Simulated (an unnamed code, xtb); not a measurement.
PBE against PBE0 for C4H12NSi, multiplicity 2. Each level is taken at its own relaxed geometries (xtb for GFN2-xTB; the unnamed code for the rest; where no basis is named, def2-SVP; DFT functionals carry a dispersion term only where D3 is named).

The structure compared is the lowest at PBE0 among those that both levels reach and that pass the checks made (modes over 15 cm⁻¹, clear bonding, no singlet with degenerate open orbitals and, where defined, T1 under 0.022 for singlets or 0.03 for open shells and <S²> within 0.1 of the pure value). Its geometry at PBE0:

```xyz
18

C      1.0627     1.7198    -0.2902
N      0.1132     0.6642    -0.5335
C     -0.7287     0.9159    -1.6750
Si     0.3551    -0.9583     0.0942
C      0.9987    -0.8364     1.8689
C     -1.3051    -1.8651     0.0987
H      1.7525     1.8814    -1.1438
H      0.5437     2.6799    -0.1072
H      1.6749     1.5044     0.5970
H     -1.4517     0.1008    -1.8208
H     -0.1526     1.0269    -2.6166
H     -1.3074     1.8491    -1.5378
H      1.0316    -1.8472     2.3054
H      2.0164    -0.4229     1.9312
H      0.3317    -0.2150     2.4909
H     -1.6855    -2.0737    -0.9125
H     -1.1792    -2.8353     0.6048
H     -2.0703    -1.2884     0.6463
```
Charge 0, spin multiplicity 2.

```csv
quantity,GFN2-xTB,PBE,PBE0,PBE − PBE0
mean C–H bond (Å),1.089,1.112,1.103,+0.008
mean C–Si bond (Å),1.909,1.907,1.892,+0.015
mean N–C bond (Å),1.438,1.450,1.440,+0.010
mean N–Si bond (Å),1.740,1.777,1.756,+0.021
highest mode (cm⁻¹),3056,3075,3164,-89
harmonic zero-point energy (kcal/mol),97.00,94.60,97.80,-3.20
```

The ab initio and DFT runs are unrestricted. PBE started from a stationary point reached with GFN2-xTB; PBE0 started from a stationary point reached with GFN2-xTB. Only some starts were tried; other isomers or loose complexes may lie lower. Modes are matched by rank, not by symmetry. 

PBE0 is itself an approximate functional, so these are differences between two approximations. Differences are taken before rounding.
Like structures have the same bonds, angles within 12° and torsions within 30°; open shells and d-metal species must also agree within 0.045 Å and 12 % in the top mode, and such a diatomic may not be both longer by over 0.015 Å and stiffer by over 3 % at one level, to screen out the grossest mismatches of electronic state.
GFN2-xTB: This xTB method has no spin polarisation; the multiplicity only sets the occupations.
Bonds are judged by distance (1.2 times the sum of covalent radii, 1.32 for bridging hydrogen, 1.5 where pieces are held stiffly; atoms across a flat four-ring of two O, N, S or halogen bridges, and doubly bridged s-block atoms, are not joined).
